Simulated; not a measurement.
Cf72+, 26 electrons, occupied as [Ar] 3d8.

Calculated with a radial shooting solver on a logarithmic mesh with Libxc functionals: Dirac Kohn-Sham, BLYP, spin-unpolarised, spherical densities, finite nucleus; open shells fill j = l - 1/2 first; Fermi nuclear charge, rms radius 5.84 fm (estimated from 0.836 A^(1/3) + 0.57 fm).

Energy parts (hartree):
total: -27779.5965
kinetic: 36377.6105
electron-nucleus: -67422.9647
Hartree: 3603.1488
exchange-correlation: -337.3911

Orbitals (lengths in bohr, moments of r in powers of bohr; r(90%) holds 90 % of the orbital's charge):
orbital  occ.  eigenvalue (hartree)  r(90%)      <r>       <r^4>  small-component weight
1s1/2       2             -5160.708  0.0231  0.01240   1.390e-07                1.48e-01
2s1/2       2             -1140.644  0.0811  0.05099  0.00001793                3.55e-02
2p1/2       2             -1111.429  0.0697  0.04084   9.982e-06                3.57e-02
2p3/2       4             -916.3479  0.0842  0.05182  0.00002098                2.94e-02
3s1/2       2             -421.1972   0.192   0.1301   0.0005715                1.30e-02
3p1/2       2             -408.4765   0.183   0.1212   0.0004703                1.29e-02
3p3/2       4             -359.6778   0.208   0.1391   0.0007756                1.12e-02
3d3/2       4             -340.9181   0.183   0.1189   0.0004618                1.10e-02
3d5/2       4             -331.0927   0.190   0.1241   0.0005302                1.06e-02

The highest occupied level is 3d5/2 at -9009.5 eV. For comparison, the ionisation energy in NIST's Atomic Spectra Database is 9090 eV (theoretical). In exact Kohn-Sham theory the highest level is minus the ionisation energy, but local and semilocal functionals leave it too shallow, through self-interaction and a potential that decays too fast; potentials with the right tail come closer. The density falls to 0.001 e/bohr^3 at r = 0.47 bohr. The electron density at the nucleus is 1.017e+07 e/bohr^3. Summed over all electrons, <r^2> = 0.3245 bohr^2, which gives a Langevin (diamagnetic) susceptibility term of -0.257 x 10^-6 cm^3/mol.

Beside tabulated values, note that spin-unpolarised runs miss the spin-polarisation part of the exchange energy of open shells.

Timing: the calculation behind this took 0.06 s (wall time) on one thread (processor not recorded).
